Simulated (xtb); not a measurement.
HSSi (SMILES [Si]=[SH+]), charge +1, singlet, at a GFN2-xTB geometry.

Input for xtb:
```
$ xtb mol.xyz --gfn 0 --chrg 1 --etemp 10000 --json

# file mol.xyz
3

Si     1.02786580    -0.53374027    -0.01003020
S     -0.79987047     0.50345971     0.01180767
H     -1.59219374    -0.58299159    -0.04849990
```

Estimate the HOMO-LUMO gap that GFN0-xTB in xtb returns for this input.

1.98 eV

Give the total energy (a free energy at this electronic temperature) at the level GFN0-xTB.

-3.8508 Eh

Predict the partial charges in atom order from GFN0-xTB.

Si1 0.68, S2 0.11, H3 0.21
